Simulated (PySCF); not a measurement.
HCu, charge -1, doublet, at a GFN2-xTB geometry (such geometries of metal compounds can be far from the true shape) (the multiplicity is a formal guess); HF/aug-cc-pVDZ (PySCF).

Starting point, a job that works:

PySCF was given this input:
```python
from pyscf import gto, scf

mol = gto.Mole()
mol.atom = '''
    Cu   -0.00000000   -0.00000000   -0.05214104
    H     0.00000000    0.00000000    1.51209005
'''
mol.basis = 'aug-cc-pvdz'
mol.charge = -1
mol.spin = 1
mol.verbose = 4
mol.build()

mf = scf.UHF(mol)
mf.kernel()
mf.analyze()
```

It converges to -1639.51723 Eh.

Edit:
```diff
 mol.atom = '''
-    Cu   -0.00000000   -0.00000000   -0.05214104
-    H     0.00000000    0.00000000    1.51209005
+Cu   -0.00000000   -0.00000000   -0.09853229
+H     0.00000000    0.00000000    2.85743607
 '''
```

### Question
What happens when this is run?

### Answer
Coordinates in bohr were typed where the program reads ångström. The run ends without an error, but with the wrong result: -1639.47831 Eh against -1639.51723 Eh for the correct input (24.43 kcal/mol). Signs: nuclear repulsion 5.19 Eh in place of 9.81 Eh; <S^2> 0.94 in place of 0.75.

Edit:
```diff
 mf = scf.UHF(mol)
-mf.kernel()
-mf.analyze()
+mf.kernel
+print('E =', mf.e_tot)
```

### Question
What happens when this is run?

### Answer
mf.kernel was named but not called. No SCF is run; the script ends without an error and prints an energy of 0.

Edit:
```diff
 mol.basis = 'aug-cc-pvdz'
-mol.charge = -1
 mol.spin = 1
```

### Question
Predict the outcome of the edited job.

### Answer
The charge was left out. The program stops before any SCF cycle: `RuntimeError: Electron number 30 and spin 1 are not consistent`.

Edit:
```diff
-mf = scf.UHF(mol)
+mf = scf.RHF(mol)
 mf.kernel()
```

### Question
What happens when this is run?

### Answer
A restricted method was typed for an open shell. The run ends without an error, but with the result of another method (restricted open-shell): -1639.51680 Eh against -1639.51723 Eh for the correct input (0.271 kcal/mol).
